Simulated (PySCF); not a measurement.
Potential energy surface of H2N (cation, charge +1), singlet (an excited state: the ground state is a triplet): symmetric bend, bond length relaxed. Scanned: H-N-H angle. Other coordinates (N-H bond length) were minimised at B3LYP/def2-TZVP. Each profile is relative to its own lowest point.

```
a / °     A     B     C
-----  ----  ----  ----
180    39.2  41.4  32.9
172    38.0  40.2  32.3
164    34.5  36.7  30.2
156    29.2  31.3  26.6
148    22.7  24.8  21.6
140    15.9  17.8  15.8
132     9.4  11.1  10.0
124     4.2   5.5   5.0
116     0.9   1.6   1.4
108     0.0   0.0   0.0
100     2.1   1.1   1.2
92      7.7   5.3   5.4
84     16.9  13.0  13.0
76     30.0  24.2  24.1
68     46.9  39.2  38.8
60     67.6  58.0  57.3
```

Energies in mEh.

Task: Assign the columns to these levels of theory: CCSD(T) on RHF/cc-pVTZ, 1 core orbital frozen (PySCF); MP2 on RHF/cc-pVTZ, 1 core orbital frozen run with PySCF; RHF/cc-pVTZ run with PySCF 2.14.0.

Result: A is RHF; B is MP2; C is CCSD(T).
